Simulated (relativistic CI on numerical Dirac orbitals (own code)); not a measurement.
**Level scheme of Es35+**

Calculated at this level of theory: Dirac-Coulomb-Breit CI, KLI orbitals optimised for each configuration, model QED, unscaled Slater integrals (own radial code, finite nucleus).

Configurations in the expansion (outside the closed core [Kr] 4d10): 4f14 5s2 5p2, 4f14 5s 5p3, 4f14 5s2 5p 5d, 4f14 5p4, 4f14 5s2 5d2, 4f14 5s 5p2 5d, 4f14 5s2 5p 5f, 4f14 5s2 5p 5g, 4f14 5s 5p2 5f, 4f14 5p2 5d2, 4f14 5s2 5f2, 4f12 5s2 5p4, 4f13 5s2 5p3, 4f14 5p3 5d, 4f14 5s 5p 5d2, 4f14 5s 5p2 5g, 4f14 5s2 5d 5f, 4f13 5s 5p4, 4f14 5s2 5p 6s, 4f14 5s2 5d 6s, 4f14 5s2 5g2, 4f14 5p2 5f2, 4f14 5s2 5p 6p, 4f14 5p3 5f, 4f14 5s2 5d 5g, 4f14 5s 5p 5d 5f, 4f13 5s 5p3 5d, 4f14 5p3 6s, 4f13 5s2 5p 5d2, 4f13 5s2 5p2 5d, 4f14 5s 5p 5d 6s, 4f14 5s2 5f 6s, 4f14 5s 5p2 6s, 4f14 5s2 5p 6d, 4f14 5p2 5g2, 4f14 5s2 6s2. Levels of other configurations are missing.

The lowest level is 4f14 5s2 5p2 3P_0, with 69 % of that term; Hund's rules for 4f14 5s2 5p2 give 3P with J = 0, in agreement.

```tsv
No.	Configuration	Term	J	E (Ry)	%	Next component (%)	Landé g
1	4f14 5s2 5p2	3P	0	0.0000	69	31 1S	
2	4f14 5s2 5p2	3P	1	8.2206	100		1.498
3	4f14 5s2 5p2	1D	2	8.4447	64	35 3P	1.172
4	5s 5p3(2P°)	3P°	2	14.2286	47	28 5S°	1.539
5	5s 5p3(2D°)	3D°	1	15.0310	33	27 1P°	1.098
6	4f14 5s2 5p2	3P	2	16.8429	64	35 1D	1.322
7	4f14 5s2 5p2	1S	0	17.3356	68	31 3P	
8	4f14 5s2 5p 5d	3F°	2	17.5710	75	20 1D°	0.761
9	4f14 5s2 5p 5d	3D°	1	18.5120	50	29 1P°	0.848
10	4f14 5s2 5p 5d	3P°	2	19.5803	45	33 3D°	1.302
11	4f14 5s2 5p 5d	3F°	3	19.6135	51	25 1F°	1.117
12	5s 5p3(2D°)	3D°	2	22.2415	50	44 5S°	1.539
13	5s 5p3(2D°)	3D°	3	22.7304	96	2 4f14 5s2 5p 5d 3F°	1.322
14	5s 5p3(2P°)	3P°	0	23.0129	97	3 4f14 5s2 5p 5d 3P°	
15	5s 5p3(2P°)	3P°	1	23.4455	43	21 3D°	1.298
16	5s 5p3(2D°)	1D°	2	23.5322	71	15 3D°	1.091
17	5s 5p3(4S°)	3S°	1	23.6007	36	23 3D°	1.355
18	5s 5p2(1S)<2S> 5d	3D	1	23.6319	44	39 5F	0.448
19	5s 5p2(1S)<2S> 5d	3D	2	23.8224	30	19 5F	1.142
20	5s 5p2(1S)<2S> 5d	3D	3	25.5294	34	20 5D	1.352
21	5s 5p2(3P)<4P> 5d	3F	2	25.9116	28	23 3D	1.033
22	4f14 5s2 5p 5d	3D°	2	26.6046	49	24 1D°	1.047
23	4f14 5s2 5p 5d	3P°	0	26.7076	96	3 4f14 5s 5p3 3P°	
24	4f14 5s2 5p 5d	3P°	1	26.7117	56	35 3D°	1.118
25	4f14 5s2 5p 5d	3F°	3	26.7233	46	34 1F°	1.101
26	4f14 5s2 5p 5d	3F°	4	27.6021	99		1.247
27	4f14 5s2 5p 5d	3P°	2	27.8694	44	38 1D°	1.253
28	4f14 5s2 5p 5d	3D°	3	28.6118	58	39 1F°	1.198
29	4f14 5s2 5p 5d	1P°	1	28.7364	64	23 3P°	1.070
30	4f14 5p4	3P	2	29.5201	60	29 1D	1.304
31	4f13 5p3(2P°)	3G	5	29.8258	52	24 5F	1.201
32	4f13 5p3(2P°)	3D	2	29.8751	31	28 1D	1.050
33	4f14 5p4	1S	0	29.9249	57	32 3P	
34	4f13 5p3(4S°)	3F	3	29.9631	35	28 3D	1.135
35	4f13 5p3(2P°)	3F	4	30.0794	50	18 1G	1.181
36	4f14 5s2 5p 5f	3G	3	30.7190	64	16 1F	0.826
37	4f14 5s2 5p 5f	3F	2	31.0456	40	25 1D	0.878
38	4f13 5p3(2P°)	3D	1	31.0657	60	24 5F	0.478
39	4f13 5p3(2P°)	3G	4	31.2108	24	23 1G	1.041
40	4f13 5p3(2P°)	3F	2	31.3046	39	16 5F	0.912
41	4f14 5s2 5p 5f	3D	3	31.3233	34	19 4f14 5s 5p2 5d 5F	1.189
42	5s 5p2(3P)<4P> 5d	5D	0	31.3238	84	14 3P	
43	4f14 5s2 5p 5f	3G	4	31.3423	33	21 1G	1.092
44	5s 5p2(3P)<4P> 5d	5D	1	31.3575	53	22 5F	1.147
45	4f13 5p3(2P°)	3F	3	31.3890	30	27 3G	1.014
46	5s 5p2(3P)<4P> 5d	5F	2	31.4172	32	17 3F	1.051
47	5s 5p3(2P°)	3P°	2	31.5481	49	16 3D°	1.443
48	5s 5p2(1D)<2D> 5d	3F	3	31.6528	29	26 5F	1.145
49	5s 5p2(1D)<2D> 5d	3F	4	32.0944	25	21 5F	1.175
50	5s 5p3(2P°)	1P°	1	32.3434	37	24 3S°	1.192
51	5s 5p2(1D)<2D> 5d	3F	2	32.3807	65	11 3P	0.923
52	5s 5p2(3P)<4P> 5d	3D	3	32.5157	31	24 5P	1.330
53	5s 5p2(1D)<2D> 5d	3P	1	32.5630	23	21 5P	1.476
54	5s 5p2(1D)<2D> 5d	3D	2	32.5891	30	23 3P	1.400
55	5s 5p2(3P)<2P> 5d	3D	1	32.7059	37	17 5P	1.091
56	5s 5p2(3P)<4P> 5d	5D	4	32.7652	48	33 5F	1.393
57	5s 5p2(1D)<2D> 5d	3G	3	32.8653	41	21 1F	0.931
58	5s 5p2(1D)<2D> 5d	3D	1	33.2544	51	20 3P	0.950
59	5s 5p2(1D)<2D> 5d	3G	5	33.3355	59	40 5F	1.277
60	5s 5p2(3P)<4P> 5d	3P	2	33.3635	37	15 3F	1.353
61	5s 5p2(1D)<2D> 5d	3P	0	33.5129	78	13 1S	
62	5s 5p2(3P)<2P> 5d	3F	2	33.6313	31	19 1D	1.016
63	5s 5p2(3P)<4P> 5d	3F	3	33.7090	43	17 3D	1.243
64	5s 5p2(3P)<4P> 5d	3P	1	33.9428	41	30 3D	1.147
65	5s 5p2(3P)<4P> 5d	3D	3	33.9668	58	16 3F	1.280
66	5s 5p2(1D)<2D> 5d	1G	4	34.0395	47	34 3F	1.139
67	5s 5p2(1D)<2D> 5d	1D	2	34.0580	37	20 3D	1.122
68	5s 5p2(3P)<2P> 5d	3D	3	34.3797	41	26 3F	1.240
69	5s 5p2(3P)<4P> 5d	3D	1	34.4241	41	31 1P	0.886
70	5s 5p2(3P)<2P> 5d	3F	4	34.4712	54	32 3G	1.177
```

Energies count from the lowest computed level; ° marks odd parity. Percentages are summed over parent terms; the parents shown are those of the largest component, closed shells are left out there, and <> holds an intermediate term.

The mean weight of the leading LS term, summed over parents, in these 70 levels is 50 %, and that of the leading jj configuration (from the same eigenvectors) 92 %, so jj coupling describes them better and the LS labels are nominal.

At this charge energies of transitions that change n are usually good to better than 1 %, and those within a shell (Δn = 0) to a few per cent.

LS names give the leading component of a level, which can be under half, so a name can repeat, a term be missing and a line seem to break the LS rules.

Run time: the calculation behind this took 4.2 s of wall time on one thread (processor not recorded).
